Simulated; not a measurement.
Reaction (isomerisation): `O[Si]1([SeH])CN1` → `N[SiH]1OC[Se]1`

Computed with an electronic-structure code on PBE0-D4/def2-TZVP structures; ΔE is electronic, products minus reactants. CBS: MP2 limit from def2 TZ/QZ plus the TZ coupled-cluster correction, frozen cores. DFT in def2-TZVPP. B3LYP here is the variant with VWN-RPA as its local correlation; programs differ in this. For Se outer-core shells are correlated without core-valence functions, which leaves a few kJ/mol of doubt a bond. Scalar relativity is left out up to krypton. One conformer a species, not always the lowest.

Q: Is it downhill or uphill in electronic energy at CCSD(T)/CBS, and by how much? (Best estimate.)

A: The calculation gave: Downhill: ΔE = -0.90 eV.

Q: What do these levels give: PBE0-D4, B3LYP-D4, B2PLYP, HF/def2-TZVPP, MP2/def2-TZVPP, CCSD(T)/def2-TZVPP? (An estimate is asked.)

A: The calculation gave: PBE0-D4 -0.86, B3LYP-D4 -0.88, B2PLYP -0.90, HF/def2-TZVPP -1.00, MP2/def2-TZVPP -0.91, CCSD(T)/def2-TZVPP -0.91 eV.

Largest T1 diagnostic among the species: 0.011.

From PBE to PBE0 (25 % exact exchange), in def2-TZVPP and without D4, ΔE moves by −0.05 eV. In def2-TZVPP, CCSD(T) changes the Hartree–Fock value by +0.09 eV (the triples alone add +0.00 eV) and MP2 changes it by +0.09 eV.

Wall-clock times of runs on species here (10 atoms): PBE0-D4/def2-TZVPP single point (2 runs), 4 to 4.2 s each; B3LYP-D4/def2-TZVPP single point (2 runs), 6.5 s each; PBE0-D4/def2-TZVP relaxation (2 runs), 47 to 78 s each; CCSD(T)/def2-TZVPP single point (2 runs), 4.5 to 4.6 min each. They ran on 4 threads of Arm Neoverse V1. The hosts were shared, and the program was a development build.
